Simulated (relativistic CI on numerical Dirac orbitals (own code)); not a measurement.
Inner-shell lines of Rf⁸⁷⁺

Method of calculation: Dirac-Coulomb-Breit CI, orbitals from a KLI potential per configuration, model QED (radiative potential, 1s self-energy scaled to tabulated hydrogen-like ionisation energies), unscaled Slater integrals (own radial code, finite nucleus).

Configurations in the expansion (outside the closed core 1s2 2s2): 2p6 3s2 3p5, 2p5 3s2 3p5 3d, 2p5 3s2 3p5 4s, 2p5 3s2 3p5 4d, 2p5 3s 3p6 4d, 2p5 3s 3p6 4s, 2p6 3s 3p6. Levels of other configurations are missing.

The table holds the strongest lines. The upper levels have an inner-shell vacancy. Auger decay, open to those above the ionisation limit, is not computed, and radiative decays to configurations outside the model are missing too. Absolute energies can be off by a few tenths of a per cent, so close lines can change order. LS names give the leading component, which can be well under half, for lower levels too. Brackets number the levels in order of energy.

```
   λ (Å)                        Upper                    Lower   A (s⁻¹)  gA (s⁻¹)
0.662616   2p5 3s2 3p5 3d 2D_5/2 [24]  2p6 3s2 3p5 2P°_3/2 [1]  6.39e+15  3.83e+16
0.661738   2p5 3s2 3p5 3d 2P_3/2 [26]  2p6 3s2 3p5 2P°_3/2 [1]  9.08e+15  3.63e+16
 0.66139   2p5 3s2 3p5 3d 2P_1/2 [44]  2p6 3s2 3p5 2P°_1/2 [2]  1.08e+16  2.16e+16
 0.66119   2p5 3s2 3p5 3d 2S_1/2 [28]  2p6 3s2 3p5 2P°_3/2 [1]  8.40e+15  1.68e+16
0.661132   2p5 3s2 3p5 3d 2D_3/2 [45]  2p6 3s2 3p5 2P°_1/2 [2]  1.07e+16  4.27e+16
0.660772   2p5 3s2 3p5 3d 2D_5/2 [30]  2p6 3s2 3p5 2P°_3/2 [1]  3.53e+15  2.12e+16
0.511203   2p5 3s2 3p5 4d 2D_5/2 [70]  2p6 3s2 3p5 2P°_3/2 [1]  1.18e+15  7.08e+15
0.510163  2p5 3s 3p6 4d 2P°_3/2 [132]    2p6 3s 3p6 2S_1/2 [3]  3.17e+15  1.27e+16
0.510126   2p5 3s2 3p5 4d 2D_5/2 [77]  2p6 3s2 3p5 2P°_3/2 [1]  1.72e+15  1.03e+16
0.510109   2p5 3s2 3p5 4d 2P_3/2 [78]  2p6 3s2 3p5 2P°_3/2 [1]  1.86e+15  7.44e+15
0.509877  2p5 3s2 3p5 4d 2P_1/2 [116]  2p6 3s2 3p5 2P°_1/2 [2]  3.49e+15  6.98e+15
 0.50985  2p5 3s2 3p5 4d 2D_3/2 [117]  2p6 3s2 3p5 2P°_1/2 [2]  3.43e+15  1.37e+16
0.485625   2p5 3s2 3p5 3d 4P_1/2 [92]  2p6 3s2 3p5 2P°_3/2 [1]  6.91e+15  1.38e+16
0.485498  2p5 3s2 3p5 3d 2D_3/2 [134]  2p6 3s2 3p5 2P°_1/2 [2]  6.08e+15  2.43e+16
0.485479   2p5 3s2 3p5 3d 2D_5/2 [93]  2p6 3s2 3p5 2P°_3/2 [1]  7.41e+15  4.44e+16
0.485391   2p5 3s2 3p5 3d 2P_3/2 [94]  2p6 3s2 3p5 2P°_3/2 [1]  7.31e+15  2.92e+16
0.484818  2p5 3s2 3p5 3d 2P_1/2 [135]  2p6 3s2 3p5 2P°_1/2 [2]  7.54e+15  1.51e+16
0.395475  2p5 3s2 3p5 4d 2D_5/2 [150]  2p6 3s2 3p5 2P°_3/2 [1]  2.57e+15  1.54e+16
0.395424  2p5 3s2 3p5 4d 2P_3/2 [151]  2p6 3s2 3p5 2P°_3/2 [1]  2.63e+15  1.05e+16
0.395329  2p5 3s 3p6 4d 2P°_3/2 [177]    2p6 3s 3p6 2S_1/2 [3]  2.72e+15  1.09e+16
```

Run time: the calculation behind this took 0.36 s on one thread (processor not recorded).
